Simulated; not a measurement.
Here is a job for the program.
Input:
```yaml
crystal:
  periodic: [false, false, false]
  atoms:
    - {symbol: C, position_ang: [-1.04170000, -0.20300000, 0.03620000]}
    - {symbol: Si, position_ang: [0.82190000, 0.16020000, -0.02860000]}
    - {symbol: Cl, position_ang: [1.70540000, -1.00140000, -1.42920000]}
    - {symbol: Cl, position_ang: [1.13270000, 2.10330000, -0.49670000]}
    - {symbol: Cl, position_ang: [1.66510000, -0.22430000, 1.76940000]}
    - {symbol: H, position_ang: [-1.23160000, -1.24300000, 0.28650000]}
    - {symbol: H, position_ang: [-1.53670000, 0.41110000, 0.78330000]}
    - {symbol: H, position_ang: [-1.51520000, -0.00290000, -0.92090000]}
basis:
  gaussian:
    orbitals: STO-3G
hamiltonian:
  xc: {name: PBE0-DH}
magnetization: {spin_polarized: true, initial_magnetization: 2}
```

Task: What does this run give for the total energy, number of basis functions, SCF-reference <S^2>, MP2 correlation energy?

Result: 
The run is for the triplet of CH3SiCl3, an excited state, since the ground state is a closed-shell singlet. The total energy comes out as -1690.3658 Eh. The number of basis functions is 44. The SCF-reference <S^2> comes out as 2.009 and the MP2 correlation energy comes out as -0.1554 Eh before the double hybrid scales it down; only -0.0194 Eh of it enters the total energy.
